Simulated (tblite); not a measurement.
Species: C6H15AlB2.
Numbering: `[CH2:1]=[CH:2][C@@H:3]([AlH2:4])[BH:5][BH:6][CH:7]([CH3:8])[CH3:9]` (hydrogens: H10, H11 on C1; H12 on C2; H13 on C3; H14, H15 on Al4; H16 on B5; H17 on B6; H18 on C7; H19, H20, H21 on C8; H22, H23, H24 on C9)

Computed with GFN2-xTB (tblite), gas phase: L-BFGS steps from a force-field or distance-geometry start until the largest atomic force falls under 0.01 eV/Å.

Step 10: E = -650.9529 eV
```
atom  x, y, z in Å  |  force x, y, z in eV/Å
C1      2.7890    0.4573   -1.9387    0.042   0.055   0.008
C2      2.4217    0.9815   -0.7783   -0.041   0.024   0.104
C3      2.0099    0.1159    0.3759    0.039  -0.059   0.084
Al4     2.5982    0.9225    2.1291    0.094  -0.060  -0.091
B5      0.4384    0.1654    0.5205   -0.016  -0.046  -0.067
B6     -0.4699   -1.0469   -0.2183    0.016  -0.015   0.087
C7     -2.0557   -0.9812   -0.3294    0.053   0.006  -0.003
C8     -2.6674   -1.0444    1.0822    0.037   0.008  -0.157
C9     -2.5362    0.2979   -1.0416    0.045  -0.194   0.081
H10     2.8475   -0.6106   -2.0870    0.017   0.074   0.035
H11     3.0521    1.0648   -2.7859    0.042   0.076  -0.029
H12     2.3284    2.0596   -0.6631    0.002  -0.082   0.014
H13     2.3835   -0.9014    0.1893   -0.063  -0.004  -0.059
H14     2.8894    0.0157    3.3623   -0.003   0.098  -0.023
H15     2.7972    2.4540    2.3389   -0.047  -0.081  -0.009
H16    -0.0110    1.1827    0.9416    0.033   0.069  -0.144
H17     0.0603   -1.9143   -0.8157   -0.031   0.002   0.070
H18    -2.4556   -1.8303   -0.8964   -0.038   0.028   0.018
H19    -2.3370   -1.9454    1.5954   -0.030   0.024   0.019
H20    -3.7517   -1.0622    1.0119   -0.077   0.013   0.066
H21    -2.3656   -0.1796    1.6685   -0.007  -0.020   0.003
H22    -3.6197    0.2805   -1.1172   -0.094   0.077  -0.026
H23    -2.2371    1.1852   -0.4910    0.020  -0.005   0.001
H24    -2.1205    0.3533   -2.0454    0.006   0.014   0.019
```

Step 11: E = -650.9596 eV
```
atom  x, y, z in Å  |  force x, y, z in eV/Å
C1      2.7937    0.4621   -1.9366    0.023   0.053   0.005
C2      2.4213    0.9819   -0.7762   -0.045   0.007   0.127
C3      2.0024    0.1076    0.3689    0.117  -0.036   0.154
Al4     2.5987    0.9215    2.1273    0.049  -0.105  -0.152
B5      0.4341    0.1613    0.5202    0.032   0.000  -0.085
B6     -0.4755   -1.0464   -0.2175    0.068  -0.061   0.120
C7     -2.0587   -0.9822   -0.3300    0.089  -0.053  -0.010
C8     -2.6676   -1.0443    1.0793   -0.002  -0.002  -0.083
C9     -2.5351    0.2949   -1.0393    0.010  -0.123   0.044
H10     2.8490   -0.6059   -2.0830    0.032   0.066   0.006
H11     3.0534    1.0716   -2.7832    0.056   0.069  -0.030
H12     2.3260    2.0590   -0.6572   -0.002  -0.066   0.023
H13     2.3808   -0.9083    0.1807   -0.078   0.020  -0.054
H14     2.8947    0.0238    3.3654    0.000   0.084  -0.027
H15     2.7980    2.4513    2.3411   -0.045  -0.068  -0.027
H16     0.0015    1.1917    0.9247   -0.014   0.070  -0.126
H17     0.0578   -1.9164   -0.8082   -0.035  -0.001   0.057
H18    -2.4569   -1.8317   -0.8963   -0.054   0.013   0.002
H19    -2.3408   -1.9432    1.5958    0.000  -0.020   0.025
H20    -3.7511   -1.0611    1.0141   -0.126   0.018   0.044
H21    -2.3653   -0.1811    1.6653    0.012   0.026   0.023
H22    -3.6172    0.2810   -1.1166   -0.144   0.079  -0.021
H23    -2.2341    1.1811   -0.4893    0.024   0.018   0.021
H24    -2.1206    0.3515   -2.0419    0.034   0.013  -0.035
```

Step 12: E = -650.9669 eV
```
atom  x, y, z in Å  |  force x, y, z in eV/Å
C1      2.7993    0.4691   -1.9335   -0.004   0.051   0.014
C2      2.4202    0.9819   -0.7719   -0.026  -0.021   0.103
C3      1.9955    0.0973    0.3635    0.160  -0.004   0.171
Al4     2.5993    0.9186    2.1231    0.016  -0.124  -0.169
B5      0.4300    0.1573    0.5184    0.088   0.077  -0.080
B6     -0.4806   -1.0473   -0.2141    0.098  -0.096   0.132
C7     -2.0606   -0.9847   -0.3310    0.074  -0.096  -0.007
C8     -2.6683   -1.0442    1.0750   -0.059  -0.015   0.046
C9     -2.5340    0.2899   -1.0361   -0.042   0.010  -0.023
H10     2.8514   -0.5989   -2.0783    0.050   0.056  -0.028
H11     3.0560    1.0806   -2.7804    0.060   0.052   0.000
H12     2.3231    2.0572   -0.6496   -0.012  -0.026   0.046
H13     2.3762   -0.9162    0.1692   -0.076   0.016  -0.040
H14     2.9013    0.0351    3.3683    0.002   0.058  -0.030
H15     2.7984    2.4466    2.3430   -0.043  -0.054  -0.054
H16     0.0162    1.2036    0.9023   -0.056   0.046  -0.114
H17     0.0540   -1.9190   -0.7986   -0.021  -0.024   0.038
H18    -2.4597   -1.8331   -0.8962   -0.057  -0.018  -0.021
H19    -2.3452   -1.9408    1.5965    0.023  -0.058   0.023
H20    -3.7523   -1.0593    1.0174   -0.132   0.022   0.010
H21    -2.3647   -0.1826    1.6617    0.024   0.060   0.028
H22    -3.6165    0.2831   -1.1161   -0.137   0.064  -0.008
H23    -2.2303    1.1760   -0.4872    0.021   0.018   0.034
H24    -2.1203    0.3497   -2.0380    0.050   0.005  -0.071
```

Problem. Estimate the geometry and energy of step 13. (The exact step hangs on the optimiser's Hessian estimate; all steps are aligned on step 12, rigid shifts and turns removed.)

Solution. E = -650.9750 eV, largest force 0.213 eV/Å
```
atom  x, y, z in Å  |  force x, y, z in eV/Å
C1      2.8053    0.4781   -1.9295   -0.034   0.042   0.029
C2      2.4186    0.9813   -0.7655    0.014  -0.040   0.044
C3      1.9909    0.0859    0.3607    0.161   0.026   0.126
Al4     2.6008    0.9132    2.1156    0.001  -0.105  -0.128
B5      0.4272    0.1546    0.5148    0.135   0.152  -0.062
B6     -0.4844   -1.0501   -0.2075    0.089  -0.103   0.121
C7     -2.0616   -0.9888   -0.3319    0.007  -0.096   0.010
C8     -2.6703   -1.0444    1.0712   -0.107  -0.024   0.171
C9     -2.5337    0.2845   -1.0332   -0.080   0.140  -0.087
H10     2.8552   -0.5899   -2.0737    0.068   0.044  -0.064
H11     3.0600    1.0915   -2.7771    0.053   0.032   0.053
H12     2.3197    2.0547   -0.6402   -0.025   0.022   0.077
H13     2.3698   -0.9247    0.1558   -0.056  -0.011  -0.017
H14     2.9085    0.0487    3.3706    0.005   0.023  -0.034
H15     2.7979    2.4400    2.3439   -0.043  -0.044  -0.089
H16     0.0313    1.2174    0.8752   -0.090   0.009  -0.105
H17     0.0497   -1.9226   -0.7872    0.010  -0.066   0.018
H18    -2.4639   -1.8351   -0.8965   -0.043  -0.050  -0.038
H19    -2.3499   -1.9390    1.5977    0.030  -0.079   0.018
H20    -3.7559   -1.0569    1.0213   -0.097   0.025  -0.025
H21    -2.3637   -0.1836    1.6580    0.024   0.070   0.019
H22    -3.6179    0.2867   -1.1157   -0.077   0.038   0.010
H23    -2.2258    1.1703   -0.4845    0.007   0.000   0.034
H24    -2.1192    0.3479   -2.0347    0.046  -0.005  -0.082
```

The energy changes by -0.0081 eV. The first-order estimate −F·Δx gives -0.0109 eV and the mean of the old and new forces, exact on a quadratic surface, -0.0081 eV. The step makes an angle of 69° with the force vector and moves no atom by more than 0.034 Å.

What follows is the cost of the whole relaxation. Hardware: an Arm Neoverse N1 with one thread, shared host with 64 logical CPUs at a one-minute load of 60. Cost: 4.2 s.
